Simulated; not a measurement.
A set of 12 reactions (ligand exchange), with CCSD(T)/CBS values in kJ/mol:

```csv
reaction,ΔE
`[CH3][In]([F])[TeH]` + CH₃OH → `C[O][In]([CH3])[F]` + H₂Te,100.9
`[AlH2][N]([SiH3])[SiH3]` + `[SiH3]S` → `[AlH2][S][SiH3]` + `[SiH3]N[SiH3]`,-19.4
`CB[Si](F)(F)F` + CH₃OH → `CO[Si](F)(F)F` + `BC`,-133.2
`[F][Sn]([F])([F])[Cl]` + H₂S → `[F][Sn]([F])([F])[SH]` + HCl,9.5
`[CH3][In]([Cl])[I]` + NH₃ → `[CH3][In]([NH2])[Cl]` + HI,138.3
`[SiH3][GeH2][SiH2][SiH2][GeH3]` + `O[SiH3]` → `[SiH3][O][GeH2][SiH3]` + `[SiH3][SiH2][GeH3]`,1.9
`F[SiH2]I` + `C#CNC` → `C#CN(C)[SiH2]F` + HI,14.3
`CB1CN1[SiH3]` + `[OH][In]([F])[SH]` → `[F][In]([SH])[O][SiH3]` + `CB1CN1`,-26.8
`[CH3][Al]([CH3])[CH2]S` + `OBCl` → `[CH3][Al]([CH3])[O]BCl` + CH₃SH,-148.5
`[CH3][Zn-]1[O]C(C(F)(F)F)=CC(C(F)(F)F)=[O+]1` + HCl → `FC(F)(F)C1=CC(C(F)(F)F)=[O+][Zn-]([Cl])[O]1` + CH₄,-149.0
`O[SiH2]C(F)F` + `C[SeH]` → `C[Se][SiH2]O` + `FCF`,-94.8
`CB(Cl)Cl` + `OCC(F)(F)F` → `FC(F)(F)COB(Cl)Cl` + CH₄,-115.0
```

Isolated molecules relaxed with PBE0-D4/def2-TZVP; ΔE leaves out vibrations. CCSD(T)/CBS adds triple-zeta CCSD(T) − MP2 to the extrapolated MP2 energy (def2 sets, frozen cores). This one scheme is used for every species. DFT in def2-TZVPP. B3LYP here is the variant with VWN-RPA as its local correlation; programs differ in this. def2 core potentials past Kr. For Ge, I, In, Se, Sn, Te outer-core shells are correlated without core-valence functions, which leaves a few kJ/mol of doubt a bond. Scalar relativity is left out up to krypton. Each species was taken in one conformer, which may not be the lowest. Close contacts that the SMILES don't draw, and that count in the energies: S···Al 2.52 Å in `[CH3][Al]([CH3])[CH2]S`; Cl···Al 2.55 Å in `[CH3][Al]([CH3])[O]BCl`.

Q: Give the mean, mean absolute and largest difference (level minus CCSD(T)/CBS, kJ/mol) for: r2SCAN-D4, PBE0-D4, B3LYP-D4, ωB97X-V, ωB97M-V, r2SCAN, PBE0, B3LYP, MP2/def2-TZVPP, CCSD/def2-TZVPP, MP2/def2-QZVPP, HF/CBS(def2), MP2/CBS(def2), CCSD/CBS(def2). (An estimate is asked.)

A: The calculation gave: 
| level | mean | mean absolute | largest |
| --- | --- | --- | --- |
| r2SCAN-D4 | 1.4 | 2.4 | 4.3 |
| PBE0-D4 | 5.0 | 6.3 | 14.6 |
| B3LYP-D4 | 0.3 | 3.2 | -6.0 |
| ωB97X-V | -0.2 | 3.3 | -7.7 |
| ωB97M-V | 0.5 | 2.4 | 7.0 |
| r2SCAN | 1.4 | 2.5 | 5.8 |
| PBE0 | 4.8 | 6.3 | 14.6 |
| B3LYP | 0.2 | 4.3 | -16.6 |
| MP2/def2-TZVPP | -0.9 | 3.5 | 9.4 |
| CCSD/def2-TZVPP | -2.1 | 3.9 | -9.1 |
| MP2/def2-QZVPP | -0.5 | 2.9 | -7.3 |
| HF/CBS(def2) | -8.5 | 15.1 | -43.1 |
| MP2/CBS(def2) | 0.4 | 3.8 | -8.6 |
| CCSD/CBS(def2) | -0.8 | 2.0 | -4.3 |

The largest T1 diagnostic in the set is 0.016, for `[OH][In]([F])[SH]` (customary mark 0.02).

CCSD(T)/CBS is a level of theory with its own doubt, and the functionals carry their triple-zeta basis error, so these figures describe this set and don't rank the functionals.

Wall times of runs on species here (2 to 19 atoms): PBE0-D4/def2-TZVPP single point (44 runs), 0.2 to 12 s each on 2 to 11 threads, plus one NVIDIA H100 GPU for 5 of the runs; wB97X-V/def2-TZVPP single point (44 runs), 0.45 to 28 s each on 2 to 11 threads, plus one NVIDIA H100 GPU for 5 of the runs; MP2/def2-QZVPP single point (29 runs), 3.3 to 34 s each on 2 to 4 threads, plus one NVIDIA H100 GPU for 3 of the runs; PBE0-D4/def2-TZVP vibrational analysis (35 runs), 1.5 s to 4.4 min each on 2 to 11 threads, plus one NVIDIA H100 GPU for 2 of the runs. They ran on various AMD EPYC, Arm Neoverse and Intel Xeon processors (where recorded). Some hosts and some GPUs were shared, so the times are rough. The program was a development build.
